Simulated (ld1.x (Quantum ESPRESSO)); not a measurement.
# How hard is this H (Z = 1) ultrasoft potential?

```
Element                 : hydrogen (H)
Generator               : ld1.x (Quantum ESPRESSO) 7.5
Type                    : ultrasoft
Functional              : PBEsol
Relativity              : scalar-relativistic
Frozen core             : none
Valence charge          : 1
Reference configuration : 1s1
Partial waves           : 1s (bound): rcut 1.20, rcutus 1.55 bohr; 1s channel at -0.15 Ry: rcut 1.20, rcutus 1.55 bohr; 2p channel at -0.1 Ry: rcut 1.40, rcutus 1.65 bohr
Local potential         : all-electron potential smoothed inside 1.20 bohr (lloc = -1)
Core correction         : none
Augmentation charge     : PSQ, inside the norm-conserving radii
```

The pseudo-atom Hamiltonian at the reference potential is diagonalised in spherical Bessel functions j_l(qr) that vanish at 20 bohr, with q² up to the cutoff. All-electron valence levels (Ry): 1s -0.4654.

Q: How do the lowest levels (Ry) of each channel move with the cutoff, and are there ghosts?

A:

| cutoff (Ry) | s #1 | s #2 | p #1 | d #1 | f #1 | Σ f·Δε (mRy) |
| --- | --- | --- | --- | --- | --- | --- |
| 8 | -0.4515 | 0.0119 | 0.0306 | 0.0772 | 0.1193 | 13.9 |
| 10 | -0.4587 | 0.0115 | 0.0306 | 0.0772 | 0.1193 | 6.7 |
| 12 | -0.4625 | 0.0113 | 0.0306 | 0.0772 | 0.1193 | 2.9 |
| 15 | -0.4642 | 0.0112 | 0.0306 | 0.0772 | 0.1193 | 1.1 |
| 18 | -0.4652 | 0.0112 | 0.0306 | 0.0772 | 0.1193 | 0.2 |
| 21 | -0.4653 | 0.0112 | 0.0305 | 0.0772 | 0.1193 | 0.1 |
| 25 | -0.4654 | 0.0112 | 0.0305 | 0.0772 | 0.1193 | 0.0 |
| 400 | -0.4654 | 0.0112 | 0.0305 | 0.0772 | 0.1193 | 0.0 |

Result: no extra level below or beside the all-electron valence levels (s, p, d, f tested); 10 mRy is reached at 10 Ry and 1 mRy at 18 Ry.

The run behind this took 1.6 s of wall time on one thread (processor not recorded).
